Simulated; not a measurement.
## Ligand exchange: C4H9F + C2H8OSi → C4H10O + C2H7FSi

Species: C4H9F (1-fluorobutane) `CCCCF`, singlet; C2H8OSi `CC[SiH2]O`, singlet; C4H10O (1-butanol) `CCCCO`, singlet; C2H7FSi `CC[SiH2]F`, singlet. The partners trade F for OH: C–F and Si–OH bonds give way to C–OH and Si–F.

Shapes, held fixed at every level: PBE0-D4/def2-TZVP. Flexible molecules stand in one conformer, not always the lowest. Programs: an electronic-structure code. Electronic energies: no zero-point or thermal term.

| level | kind | ΔE (kJ/mol) | less CCSD(T)/CBS estimate |
| --- | --- | --- | --- |
| PBE-D4/def2-TZVPP | GGA | -39.3 | +4.4 |
| r2SCAN-D4/def2-TZVPP | meta-GGA | -40.1 | +3.6 |
| wB97M-V/def2-TZVPP | range-separated hybrid | -40.0 | +3.7 |
| wB97X-V/def2-TZVPP | range-separated hybrid | -40.1 | +3.6 |
| MP2/def2-TZVPP | perturbation theory | -44.5 | -0.8 |
| CCSD(T)/def2-TZVPP | coupled cluster or CI | -42.5 | +1.2 |
| CCSD(T)/CBS estimate | coupled cluster or CI | -43.7 | 0.0 |

The highest level, CCSD(T)/CBS estimate, gives ΔE = -43.7 kJ/mol; the levels span -44.5 to -39.3. The column of differences is taken from that level and isn't an error. No measured value is set beside it here. The CBS estimate extrapolates MP2 from def2-TZVPP and def2-QZVPP and adds CCSD(T) − MP2 in the triple-zeta set, cores frozen.

Cost: 23 of the runs behind this (inputs of 11 to 15 atoms) took 1.2 s to 16 min of wall time each (median 7.5 s), on 2 to 4 threads of various AMD EPYC, Arm Neoverse and Intel Xeon processors, plus one NVIDIA H100 GPU for 2 of the runs. The hosts and some GPUs were shared, and the program was a development build.
